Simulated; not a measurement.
`B[N]([GeH3])CC` and `B[N]([GeH3])C=C` differ in one atom or group.

PBE0-D4/def2-TZVP geometries, multiplicity 1. Each molecule was computed in one conformer, which needn't be the lowest.

Scalar relativity is left out up to krypton.

```tsv
property	`B[N]([GeH3])CC`
size of the dipole moment (PBE/def2-TZVPP) / D	1.87
HOMO energy (PBE/def2-TZVPP) / eV	-6.54
LUMO energy (PBE/def2-TZVPP) / eV	-0.92
HOMO–LUMO gap (PBE0/def2-TZVPP) / eV	7.77
HOMO energy (PBE0/def2-TZVPP) / eV	-7.75
HOMO energy (ωB97M-V/def2-TZVPP) / eV	-10.04
```

Question: What does the change do to each property? (Estimate.)

Answer: The calculation gave: 
```
                                      property  `B[N]([GeH3])C=C`  shift
size of the dipole moment (PBE/def2-TZVPP) / D               1.28  -0.59
             HOMO energy (PBE/def2-TZVPP) / eV              -5.90   0.64
             LUMO energy (PBE/def2-TZVPP) / eV              -1.52  -0.60
          HOMO–LUMO gap (PBE0/def2-TZVPP) / eV               6.35  -1.42
            HOMO energy (PBE0/def2-TZVPP) / eV              -6.91   0.84
         HOMO energy (ωB97M-V/def2-TZVPP) / eV              -9.08   0.96
```

With PBE0 the HOMO rises by 0.84 eV and the LUMO falls by 0.58 eV, so the gap narrows by about 1.42 eV. PBE moves the HOMO by 0.64 eV and ωB97M-V by 0.96 eV. Dipoles are sizes alone; their direction can turn.

Positive LUMOs are unbound, so they and the gaps depend on the basis.

Wall-clock times of runs on species here (13 to 15 atoms): B97M-V/def2-TZVPP single point, 6.5 s; PBE0-D4/def2-TZVPP single point (2 runs), 5.5 to 9 s each; wB97M-V/def2-TZVPP single point (2 runs), 11 s each; PBE0-D4/def2-TZVP relaxation (2 runs), 23 s each; PBE0-D4/def2-TZVP vibrational analysis, 2.6 min. They ran on one NVIDIA H100 GPU, with 2 threads of AMD EPYC 7R13. The hosts and some GPUs were shared with other jobs. The program was a development build.
